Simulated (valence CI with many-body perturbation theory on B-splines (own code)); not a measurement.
**Ra39+: calculated level list**

Computed by configuration interaction combined with many-body perturbation theory (CI+MBPT): three valence electrons over a frozen Dirac-Fock core [Kr] 4d10, radial functions for each j: 7 s, 7 p, 7 d, 7 f, 4 g, 2 h, with the one-electron correlation potential Σ1, the two-electron term Σ2, the three-electron term Σ3, Breit, model QED; selected CI, second order for the rest, scaled by the run's own slope (own B-spline code, finite nucleus).

The last digits are not significant, and no measured levels were compared; by estimate large intervals hold to a few tenths of a per cent, small ones and those within an open d or f shell to about a per cent. Excitations out of the core, of the other parity, are not computed and may begin above about 225 eV (a cautious bound); beyond it only levels of the ground parity were kept, without lifetimes.

Levels 1 to 45 of 65, with energies above the lowest level, (4f5/2^3) J=9/2. "Leading %" is the weight of the configuration and term that name the level; weights of strongly mixed levels are sums over their largest components and can fall short. In the jj column 3d3/2^4 stands for four electrons in 3d with j = 3/2. Lifetimes count E1, E2, E3, M1 and M2 decay at the calculated energies, and are blank where another channel may lead or the interval is too uncertain; long ones can be off by a factor of two.

```
No.  Configuration  Term     J  E (eV)  Leading %  Lifetime             Leading jj      g
  1            4f³   ⁴I°   9/2    0.00         67                   4f5/2^3 (95 %)  0.794
  2            4f³   ⁴F°   3/2    6.50         41                   4f5/2^3 (94 %)  0.757
  3            4f³   ⁴I°  11/2    9.42         90   70.9 μs   4f5/2^2 4f7/2 (98 %)  0.973
  4            4f³   ⁴G°   5/2   10.37         48   14.0 ms         4f5/2^3 (89 %)  0.781
  5            4f³   ²G°   9/2   13.14         35   96.8 μs   4f5/2^2 4f7/2 (94 %)  1.001
  6            4f³   ⁴I°  13/2   14.55         56    561 μs   4f5/2^2 4f7/2 (80 %)  1.035
  7            4f³   ⁴F°   5/2   15.35         64    146 μs   4f5/2^2 4f7/2 (96 %)  0.964
  8            4f³   ⁴S°   3/2   15.55         42    159 μs   4f5/2^2 4f7/2 (97 %)  1.346
  9            4f³   ²G°   7/2   15.72         52    436 μs   4f5/2^2 4f7/2 (98 %)  1.006
 10            4f³   ²K°  15/2   17.82         44   4.01 ms   4f5/2^2 4f7/2 (81 %)  1.063
 11            4f³   ⁴G°   7/2   18.30         65    122 μs   4f5/2^2 4f7/2 (93 %)  1.058
 12            4f³   ⁴D°   1/2   20.67         57    126 μs   4f5/2^2 4f7/2 (98 %)  0.277
 13            4f³   ²H°  11/2   20.75         42    491 μs   4f5/2^2 4f7/2 (88 %)  1.062
 14            4f³   ⁴D°   3/2   20.80         43    235 μs   4f5/2^2 4f7/2 (88 %)  1.071
 15            4f³   ⁴D°   5/2   20.95         40    105 μs   4f5/2^2 4f7/2 (94 %)  1.127
 16            4f³   ⁴F°   9/2   21.92         30    358 μs   4f5/2^2 4f7/2 (65 %)  1.125
 17            4f³   ²K°  13/2   22.40         52   42.2 μs   4f5/2 4f7/2^2 (82 %)  1.011
 18            4f³   ²H°   9/2   25.33         38   48.1 μs   4f5/2 4f7/2^2 (90 %)  1.072
 19            4f³   ²L°  15/2   25.86         50   87.4 μs   4f5/2 4f7/2^2 (65 %)  1.065
 20            4f³   ⁴F°   7/2   25.97         45   55.5 μs   4f5/2 4f7/2^2 (97 %)  1.057
 21            4f³   ²H°  11/2   26.46         74   84.7 μs   4f5/2 4f7/2^2 (83 %)  1.067
 22            4f³   ²D°   3/2   27.32         34   53.4 μs   4f5/2 4f7/2^2 (92 %)  1.240
 23            4f³   ²D°   5/2   29.08         72   75.1 μs   4f5/2 4f7/2^2 (96 %)  1.178
 24            4f³   ²H°   9/2   29.93         53   63.3 μs   4f5/2 4f7/2^2 (82 %)  1.049
 25            4f³   ⁴D°   7/2   30.33         77    146 μs   4f5/2 4f7/2^2 (52 %)  1.337
 26            4f³   ⁴G°  11/2   30.57         46   95.9 μs   4f5/2 4f7/2^2 (92 %)  1.112
 27            4f³   ²P°   1/2   30.84         57   88.8 μs   4f5/2 4f7/2^2 (98 %)  0.376
 28            4f³   ²I°  13/2   31.72         89    132 μs   4f5/2 4f7/2^2 (98 %)  1.056
 29            4f³   ²L°  17/2   32.50        100    146 μs  4f5/2 4f7/2^2 (100 %)  1.054
 30            4f³   ²D°   3/2   32.60         47   40.7 μs   4f5/2 4f7/2^2 (94 %)  1.008
 31            4f³   ²F°   5/2   34.11         51   30.0 μs   4f5/2 4f7/2^2 (97 %)  1.000
 32            4f³   ²K°  15/2   36.10         56   38.2 μs         4f7/2^3 (82 %)  1.064
 33            4f³   ²G°   9/2   36.48         66   48.2 μs         4f7/2^3 (64 %)  1.123
 34            4f³   ²G°   7/2   38.51         47   89.3 μs   4f5/2 4f7/2^2 (47 %)  1.031
 35            4f³   ²F°   7/2   39.55         57   72.9 μs   4f5/2 4f7/2^2 (83 %)  1.084
 36            4f³   ²G°   9/2   40.31         69   57.0 μs   4f5/2 4f7/2^2 (62 %)  1.072
 37            4f³   ²D°   3/2   40.82         47                   4f7/2^3 (95 %)  1.079
 38            4f³   ²H°  11/2   40.93         55   35.2 μs         4f7/2^3 (89 %)  1.102
 39            4f³   ²D°   5/2   43.25         58   36.8 μs         4f7/2^3 (66 %)  1.119
 40            4f³   ²F°   5/2   53.37         93             4f5/2 4f7/2^2 (68 %)  0.879
 41            4f³   ²F°   7/2   53.77         72   20.2 μs         4f7/2^3 (76 %)  1.107
 42          4f²5p   ⁴I°   9/2  393.73         57             4f5/2^2 5p1/2 (99 %)  0.818
 43          4f²5p   ²G°   7/2  395.45         41             4f5/2^2 5p1/2 (99 %)  0.847
 44          4f²5p   ⁴G°   5/2  397.88         54             4f5/2^2 5p1/2 (96 %)  0.739
 45          4f²5p   ²D°   3/2  398.78         44             4f5/2^2 5p1/2 (95 %)  0.782
```

Where two levels of one J and parity lie close, their mixing, g and order are uncertain.

The ionisation energy to 4f² ³H4 of the next ion comes out as 1733.9 eV (NIST: 1750 ± 90 eV (theoretical)). All 65 levels together are meant to be complete up to 224.83 eV.

Timing: the calculation behind this took 64 s of wall time on one thread of Intel Xeon at 2.3 GHz. The host was shared with other jobs.
